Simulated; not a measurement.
Start from `FCOCS` and change one atom or group to get `O[SiH2]OCF`.

PBE0-D4/def2-TZVP geometries, multiplicity 1. Each molecule was computed in one conformer, which needn't be the lowest.

```tsv
property	`FCOCS`
LUMO energy (PBE0/def2-TZVPP) / eV	0.36
size of the dipole moment (PBE/def2-TZVPP) / D	0.83
HOMO–LUMO gap (PBE/def2-TZVPP) / eV	5.50
HOMO energy (ωB97M-V/def2-TZVPP) / eV	-9.62
HOMO energy (PBE0/def2-TZVPP) / eV	-7.36
HOMO–LUMO gap (PBE0/def2-TZVPP) / eV	7.73
```

Question: Give the same properties after the change, and the shifts. (Estimate.)

Answer: The calculation gave: 
| property | `O[SiH2]OCF` | shift |
| --- | --- | --- |
| LUMO energy (PBE0/def2-TZVPP) / eV | 0.31 | -0.05 |
| size of the dipole moment (PBE/def2-TZVPP) / D | 2.37 | 1.54 |
| HOMO–LUMO gap (PBE/def2-TZVPP) / eV | 6.69 | 1.19 |
| HOMO energy (ωB97M-V/def2-TZVPP) / eV | -11.26 | -1.64 |
| HOMO energy (PBE0/def2-TZVPP) / eV | -8.89 | -1.53 |
| HOMO–LUMO gap (PBE0/def2-TZVPP) / eV | 9.20 | 1.47 |

With PBE0 the HOMO falls by 1.53 eV and the LUMO falls by 0.05 eV, so the gap widens by about 1.48 eV. PBE moves the HOMO by -1.15 eV and ωB97M-V by -1.64 eV. Dipoles are sizes alone; their direction can turn.

Positive LUMOs are unbound, so they and the gaps depend on the basis.

Wall-clock times of runs on species here (10 atoms): PBE0-D4/def2-TZVPP single point (2 runs), 1.9 to 3.9 s each; B97M-V/def2-TZVPP single point, 4.6 s; PBE0-D4/def2-TZVP relaxation (2 runs), 17 s to 2.8 min each; PBE0-D4/def2-TZVP vibrational analysis, 97 s. They ran on 4 threads of Arm Neoverse N1 or Intel Xeon Platinum 8375C. The hosts were shared, so the times are rough. The program was a development build.
